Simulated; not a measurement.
Results of a calculation; reference values are marked as such.
The bismuth ion Bi3+, 80 electrons, occupied as [Xe] 4f14 5d10 6s1 6d1 (not the ground configuration).

Level of theory: non-relativistic Kohn-Sham, PBEsol, spin-polarised, spherical densities, point nucleus; open shells are filled with parallel spins first (spin-orbit coupling, left out, can overturn this in heavy ions); relativity is left out, which matters for an element this heavy (a radial shooting solver on a logarithmic mesh with Libxc functionals).

Energy parts (hartree):
part                       energy
total                 -20092.2278
kinetic                20087.2822
electron-nucleus      -47713.3303
Hartree                 7898.1120
exchange-correlation    -364.2916

Orbitals (lengths in bohr, moments of r in powers of bohr; <r^-3> diverges for s and p1/2):
| orbital | occ. | eigenvalue (hartree) | <r^-3> | <r^4> |
|---|---|---|---|---|
| 1s up | 1 | -2977.809 | - | 4.973e-07 |
| 1s down | 1 | -2977.808 | - | 4.973e-07 |
| 2s up | 1 | -504.2265 | - | 0.00007929 |
| 2s down | 1 | -504.2255 | - | 0.00007929 |
| 2p up | 3 | -485.8939 | 20360 | 0.00004947 |
| 2p down | 3 | -485.8930 | 20360 | 0.00004947 |
| 3s up | 1 | -121.7811 | - | 0.002649 |
| 3s down | 1 | -121.7802 | - | 0.002649 |
| 3p up | 3 | -113.0238 | 4492 | 0.002326 |
| 3p down | 3 | -113.0230 | 4492 | 0.002326 |
| 3d up | 5 | -96.66153 | 806.3 | 0.001526 |
| 3d down | 5 | -96.66066 | 806.3 | 0.001526 |
| 4s up | 1 | -28.23164 | - | 0.05637 |
| 4s down | 1 | -28.23016 | - | 0.05636 |
| 4p up | 3 | -24.36759 | 1090 | 0.05981 |
| 4p down | 3 | -24.36604 | 1090 | 0.05980 |
| 4d up | 5 | -17.22150 | 175.3 | 0.06771 |
| 4d down | 5 | -17.21982 | 175.3 | 0.06769 |
| 4f up | 7 | -7.50925 | 40.73 | 0.09318 |
| 4f down | 7 | -7.50741 | 40.74 | 0.09312 |
| 5s up | 1 | -5.74206 | - | 1.310 |
| 5s down | 1 | -5.73707 | - | 1.304 |
| 5p up | 3 | -4.42174 | 209.9 | 1.771 |
| 5p down | 3 | -4.41574 | 210.3 | 1.756 |
| 5d up | 5 | -2.25776 | 23.73 | 4.368 |
| 5d down | 5 | -2.24477 | 24.01 | 4.205 |
| 6s up | 1 | -1.41140 | - | 41.67 |
| 6s down | 0 | -1.35098 | - | 40.12 |
| 6p up | 0 | -1.09817 | 28.85 | 70.38 |
| 6p down | 0 | -1.03130 | 29.87 | 67.64 |
| 6d up | 1 | -0.66116 | 2.765 | 235.0 |
| 7s up | 0 | -0.59425 | - | 634.3 |

The highest occupied level is 6d up at -17.991 eV. The configuration is held as typed, so some empty levels lie below it. Summed over all electrons, <r^2> = 50.44 bohr^2, which gives a Langevin (diamagnetic) susceptibility term of -39.9 x 10^-6 cm^3/mol. The electron density at the nucleus is 4.109e+05 e/bohr^3. Spin moment in Bohr magnetons: 2. The spin density at the nucleus is 39.09 e/bohr^3 (1s 0.08, 2s 0.02, 3s 0.01, 4s -0.02, 5s -0.13, 6s 39.13). Virial ratio -V/T = 2.00025.

The calculation behind this took 0.29 s of wall time on one thread (processor not recorded).
